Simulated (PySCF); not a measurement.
O₂Se, triplet, at a GFN2-xTB geometry (a higher spin typed on purpose: for a closed-shell molecule this is an excited state); B3LYP/cc-pVDZ, COSMO(dimethylsulfoxide) (PySCF).

Here is a job for PySCF.
```python
from pyscf import gto, scf, dft, solvent

mol = gto.M(
    atom='''
O    -1.324807   -0.678302    0.052920
Se   -0.017778    0.278053   -0.026471
O     1.400365   -0.503424    0.059583
''',
    basis='cc-pvdz',
    charge=0,
    spin=2,
    verbose=4,
)

mf = dft.UKS(mol)
mf.xc = 'b3lyp'
mf = mf.PCM()
mf.with_solvent.method = 'COSMO'
mf.with_solvent.eps = 46.826
mf.kernel()
```

What the program printed (banner, timings and long lists left out):

```
PySCF version 2.14.0

[INPUT] verbose = 4
[INPUT] num. atoms = 3
[INPUT] num. electrons = 50
[INPUT] charge = 0
[INPUT] spin (= nelec alpha-beta = 2S) = 2
[INPUT] symmetry False subgroup None
[INPUT] Mole.unit = angstrom
[INPUT] Symbol           X                Y                Z      unit          X                Y                Z       unit  Magmom
[INPUT]  1 O     -1.324807000000  -0.678302000000   0.052920000000 AA   -2.503522397907  -1.281805009745   0.100004306512 Bohr   0.0
[INPUT]  2 Se    -0.017778000000   0.278053000000  -0.026471000000 AA   -0.033595551043   0.525444018114  -0.050022940243 Bohr   0.0
[INPUT]  3 O      1.400365000000  -0.503424000000   0.059583000000 AA    2.646306324427  -0.951333484533   0.112595551680 Bohr   0.0

nuclear repulsion = 189.937368849218
number of shells = 16
number of NR pGTOs = 129
number of NR cGTOs = 55
basis = cc-pvdz
ecp = {}

******** <class 'pyscf.solvent._attach_solvent.PCMUKS'> ********
method = PCMUKS
initial guess = minao
damping factor = 0
level_shift factor = 0
DIIS = <class 'pyscf.scf.diis.CDIIS'>
diis_start_cycle = 1
diis_space = 8
diis_damp = 0
SCF conv_tol = 1e-09
SCF conv_tol_grad = None
SCF max_cycles = 50
direct_scf = True
direct_scf_tol = 1e-13
number electrons alpha = 26  beta = 24
XC library pyscf.dft.libxc version 7.1.2
    S. Lehtola, C. Steigemann, M. J. T. Oliveira, and M. A. L. Marques,  SoftwareX 7, 1–5 (2018)
XC functionals = b3lyp
    P. J. Stephens, F. J. Devlin, C. F. Chabalowski, and M. J. Frisch,  J. Phys. Chem. 98, 11623 (1994)
radial grids:
    Treutler-Ahlrichs [JCP 102, 346 (1995); DOI:10.1063/1.469408] (M4) radial grids

becke partition: Becke, JCP 88, 2547 (1988); DOI:10.1063/1.454033
pruning grids: <function nwchem_prune>
grids dens level: 3
symmetrized grids: False
atomic radii adjust function: <function treutler_atomic_radii_adjust>
small_rho_cutoff = 0
******** <class 'pyscf.solvent.pcm.PCM'> (In testing) ********

WARN: PCM is an experimental feature. It is still in testing.
Features and APIs may be changed in the future.

lebedev_order = 29 (302 grids per sphere)
eps = 46.826
frozen = False
Set gradient conv threshold to 3.16228e-05
tot grids = 48592
PCM E_diel = -0.000256724730306015
Solvent Energy = -0.000256724730306015
init E= -2551.4828307822

PCM E_diel = -0.0390137988077524
Solvent Energy = -0.0390137988077524
cycle= 1 E= -2551.62670471383  delta_E= -0.144  |g|= 0.711  |ddm|= 1.57

PCM E_diel = -0.0181518664733309
Solvent Energy = -0.0181518664733309
cycle= 2 E= -2551.03567767941  delta_E= 0.591  |g|= 1.36  |ddm|= 1.37

PCM E_diel = -0.00769645911706182
Solvent Energy = -0.00769645911706182
cycle= 3 E= -2551.8480573911  delta_E= -0.812  |g|= 0.0288  |ddm|= 0.925

PCM E_diel = -0.00692091120575633
Solvent Energy = -0.00692091120575633
cycle= 4 E= -2551.84895904506  delta_E= -0.000902  |g|= 0.0176  |ddm|= 0.0531

PCM E_diel = -0.00720137546577565
Solvent Energy = -0.00720137546577565
cycle= 5 E= -2551.84917667981  delta_E= -0.000218  |g|= 0.00484  |ddm|= 0.0214

PCM E_diel = -0.00716865403937077
Solvent Energy = -0.00716865403937077
cycle= 6 E= -2551.8492045064  delta_E= -2.78e-05  |g|= 0.00376  |ddm|= 0.0128

PCM E_diel = -0.00716465136377262
Solvent Energy = -0.00716465136377262
cycle= 7 E= -2551.84920963217  delta_E= -5.13e-06  |g|= 0.00162  |ddm|= 0.00383

PCM E_diel = -0.00715808173807639
Solvent Energy = -0.00715808173807639
cycle= 8 E= -2551.84921103319  delta_E= -1.4e-06  |g|= 0.000171  |ddm|= 0.00167

PCM E_diel = -0.00715735549396532
Solvent Energy = -0.00715735549396532
cycle= 9 E= -2551.84921107232  delta_E= -3.91e-08  |g|= 4.12e-05  |ddm|= 0.000393

PCM E_diel = -0.00715823224579751
Solvent Energy = -0.00715823224579751
cycle= 10 E= -2551.84921107478  delta_E= -2.47e-09  |g|= 1.15e-05  |ddm|= 0.000102

PCM E_diel = -0.00715811459777548
Solvent Energy = -0.00715811459777548
cycle= 11 E= -2551.84921107494  delta_E= -1.55e-10  |g|= 3.66e-06  |ddm|= 2.4e-05

PCM E_diel = -0.00715805678448502
Solvent Energy = -0.00715805678448502
Extra cycle  E= -2551.84921107494  delta_E= -5e-12  |g|= 3.8e-06  |ddm|= 7.47e-06
converged SCF energy = -2551.84921107494  <S^2> = 2.016372  2S+1 = 3.0108949
```
